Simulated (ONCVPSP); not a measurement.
## Logarithmic derivatives: thorium, ONCV

ONCVPSP 4.0.1 input, shortened (lines: element, Z, core and valence counts, functional; n l f; lmax; l rc ep ncon nbas qcut; lloc lpopt rc5 dvloc0; l nproj debl; icmod fcfact rcfact), LDA (Perdew-Zunger), scalar-relativistic:

```
  Th 90.00   13    4        3      upf
    1    0    2.00
    2    0    2.00
    2    1    6.00
    3    0    2.00
    3    1    6.00
    3    2   10.00
    4    0    2.00
    4    1    6.00
    4    2   10.00
    4    3   14.00
    5    0    2.00
    5    1    6.00
    5    2   10.00
    6    0    2.00
    6    1    6.00
    6    2    2.00
    7    0    2.00
    3
    0    2.15    0.00    4    8    5.50
    1    3.20    0.00    3    8    3.70
    2    2.95    0.00    3    5    3.40
    3    3.20    0.09    3    7    3.50
    4    5    1.55    0.00
    0    2    2.10
    1    3    0.60
    2    3    1.50
    3    1    1.80
    3    5.25    1.10
```

In the p channel the program set the typed energies aside and used -0.863, 0.250, 0.850 Ha. In the f channel the program set the typed energies aside and used -0.147 Ha.

The phase is arctan(r·R′/R) of the radial function R(r), unwrapped; energies in Ha, scanned from -3 to 5 Ha. A pole is an energy at which the radial function vanishes at the test radius. The pseudo phase is shifted by a multiple of π to meet the all-electron one at the reference energy, and phase errors are pseudo minus all-electron; the curves can meet again beyond the range given. Levels narrower than the energy grid can be missing from the lists of poles. Where the grid stepped over a known ghost or core level, its pole and its step of π were put in at the level’s energy.

Question: For each channel, where are the poles, and over which energies does the pseudopotential scatter like the atom?

Answer:

```tsv
channel	radius (bohr)	reference energy (Ha)	poles, all-electron	poles, pseudo	unbroken range about the reference energy with phases within 0.05 rad	phase error 1 Ha above the reference energy (rad)
s	2.18	-0.17	-1.19	-1.67, -1.19, 4.92	above -1.7	-0.001
p	3.25	-0.86	-0.78, 1.67	-0.78, 1.67, 2.73	below 2.5	+0.000
d	2.99	-0.12	0.45, 3.62	0.45, 3.62	the whole range	-0.000
f	3.25	-0.15	-0.10, 1.65, 4.49	-0.09, 1.70, 4.65	-0.2 to 0.0	+1.268
```

Note: ghosts flagged at negative energy: s at -45.4 eV; GHOST(+) flagged for f at 48.6 eV, p at 75.3 eV. A true bound ghost makes a file unfit for plane-wave use.

Phases in the d channel:

```
E (Ha)  all-electron  pseudo
 -2.98         1.405   1.404
 -2.54         1.386   1.386
 -2.10         1.360   1.360
 -1.66         1.321   1.320
 -1.22         1.249   1.248
 -0.78         1.065   1.065
 -0.34        -0.040  -0.040
  0.10        -1.363  -1.364
  0.54        -1.604  -1.604
  0.98        -1.768  -1.768
  1.42        -2.165  -2.165
  1.86        -3.984  -3.984
  2.30        -4.477  -4.477
  2.74        -4.603  -4.603
  3.18        -4.667  -4.667
  3.62        -4.712  -4.712
  4.06        -4.754  -4.755
  4.50        -4.805  -4.810
  4.94        -4.894  -4.928
```

Run time: the ONCVPSP run behind this needed 6.3 s of wall time on one thread (processor not recorded).
